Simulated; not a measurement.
Results of a calculation; reference values are marked as such.
All-electron atom: Th in [Rn] 6d2 7s2.

Code: a radial shooting solver on a logarithmic mesh with Libxc functionals. Model: scalar-relativistic Kohn-Sham, r2SCAN, spin-unpolarised, spherical densities, finite nucleus; meta-GGA in the generalised Kohn-Sham scheme; Fermi nuclear charge, rms radius 5.7848 fm.

Energy parts (Ry):
part                        energy
total                  -52873.2098
kinetic                 61567.0668
electron-nucleus      -133276.6629
Hartree                 19743.9106
exchange-correlation     -907.5244

Orbitals (lengths in bohr, moments of r in powers of bohr; r(max) is where P^2 peaks; r(90%) holds 90 % of the orbital's charge):
orbital  occ.  eigenvalue (Ry)      <r>    r(max)  r(90%)   <1/r>
1s          2        -8087.551  0.01410  0.008451  0.0261   117.9
2s          2        -1502.400  0.05922   0.04994  0.0924   27.80
2p          6        -1257.865  0.05487   0.04243  0.0897   23.49
3s          2        -377.6278   0.1526    0.1411   0.224   10.28
3p          6        -309.0875   0.1564    0.1433   0.234   9.053
3d         10        -247.2880   0.1423    0.1172   0.220   8.411
4s          2        -95.57945   0.3317    0.3149   0.474   4.468
4p          6        -73.08313   0.3561    0.3353   0.514   3.957
4d         10        -49.57725   0.3705    0.3389   0.548   3.571
4f         14        -24.45356   0.3704    0.2970   0.576   3.219
5s          2        -21.13374   0.6993    0.6609   0.987   1.985
5p          6        -14.28976   0.7854    0.7325    1.12   1.721
5d         10         -6.81407   0.9289    0.8332    1.35   1.420
6s          2         -3.45033    1.545     1.418    2.19  0.8513
6p          6         -1.77209    1.882     1.679    2.71  0.6864
7s          2         -0.33238    4.098     3.570    5.95  0.3063
6d          2         -0.22230    3.145     2.414    4.91  0.4132

The highest occupied level is 6d at -3.024 eV. The electron density at the nucleus is 5.726e+06 e/bohr^3 (large components only).

The run behind this took 0.19 s (wall time) on one thread (processor not recorded).
